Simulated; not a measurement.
Ionisation ladder of astatine, from At XLV to At LXVI. Each ion is in the ground configuration listed by NIST, and IE = E(next ion) - E(this ion). Calculated with a radial shooting solver on a logarithmic mesh with Libxc functionals: scalar-relativistic Kohn-Sham, LDA (Slater exchange, VWN5 correlation), spin-polarised, spherical densities, finite nucleus; open shells are filled with parallel spins first (spin-orbit coupling, left out, can overturn this in heavy ions); Fermi nuclear charge, rms radius 5.5391 fm.

species,configuration,E (hartree),"IE, Delta-SCF (eV)",-e(HOMO) (eV),HOMO,<r> HOMO (bohr),"IE, NIST (eV)",kind,error (eV)
At XLV,[Kr] 4d5,-21572.2760,2293.9,2262.7,4d up,0.347,2266,theory,+27.9
At XLVI,[Kr] 4d4,-21487.9778,2359.3,2327.9,4d up,0.345,2373,theory,-13.7
At XLVII,[Kr] 4d3,-21401.2742,2425.2,2393.6,4d up,0.343,2439,theory,-13.8
At XLVIII,[Kr] 4d2,-21312.1501,2491.4,2459.7,4d up,0.341,2510,theory,-18.6
At XLIX,[Kr] 4d1,-21220.5919,2558.0,2526.1,4d up,0.339,2576,theory,-18.0
At L,[Kr],-21126.5888,2899.1,2868.2,4p,0.340,2841,theory,+58.1
At LI,[Ar] 3d10 4s2 4p5,-21020.0491,2964.7,2934.0,4p down,0.339,2905,theory,+59.7
At LII,[Ar] 3d10 4s2 4p4,-20911.0976,3029.6,2999.3,4p down,0.337,2977,theory,+52.6
At LIII,[Ar] 3d10 4s2 4p3,-20799.7605,3111.4,3079.8,4p up,0.335,3042,theory,+69.4
At LIV,[Ar] 3d10 4s2 4p2,-20685.4183,3178.4,3146.9,4p up,0.334,3312,theory,-133.6
At LV,[Ar] 3d10 4s2 4p1,-20568.6143,3244.6,3213.6,4p up,0.332,3388,theory,-143.4
At LVI,[Ar] 3d10 4s2,-20449.3774,3590.9,3560.2,4s,0.321,3573,theory,+17.9
At LVII,[Ar] 3d10 4s1,-20317.4154,3665.7,3634.9,4s up,0.319,3649,semi-emp.,+16.7
At LVIII,[Ar] 3d10,-20182.7046,6030.5,5958.1,3d,0.148,5976,theory,+54.5
At LIX,[Ar] 3d9,-19961.0881,6183.1,6110.2,3d down,0.147,6122,theory,+61.1
At LX,[Ar] 3d8,-19733.8637,6336.7,6263.3,3d down,0.146,6279,theory,+57.7
At LXI,[Ar] 3d7,-19500.9960,6491.0,6417.4,3d down,0.145,6445,theory,+46.0
At LXII,[Ar] 3d6,-19262.4554,6646.0,6572.1,3d down,0.144,6604,theory,+42.0
At LXIII,[Ar] 3d5,-19018.2201,6844.5,6768.1,3d up,0.143,6759,theory,+85.5
At LXIV,[Ar] 3d4,-18766.6903,7005.2,6928.3,3d up,0.142,7068,theory,-62.8
At LXV,[Ar] 3d3,-18509.2553,7166.8,7089.4,3d up,0.141,7230,theory,-63.2
At LXVI,[Ar] 3d2,-18245.8808,7329.2,7251.5,3d up,0.140,7410,theory,-80.8

Reference values: NIST Atomic Spectra Database (exp. = measured, semi-emp. = semi-empirical, theory = theoretical value adopted there). The ionisation energy per charge of the ion left behind rises most, in proportion, at At LVIII ([Ar] 3d10), from 64.310 to 103.97 eV. Open shells are spherical and high-spin; term and fine-structure splittings are not resolved. Spin-orbit splitting is averaged out at the scalar-relativistic level.

Run times: 23 timed runs behind this needed 0.13 to 0.22 s of wall time each (median 0.17 s), on one thread (processor not recorded).
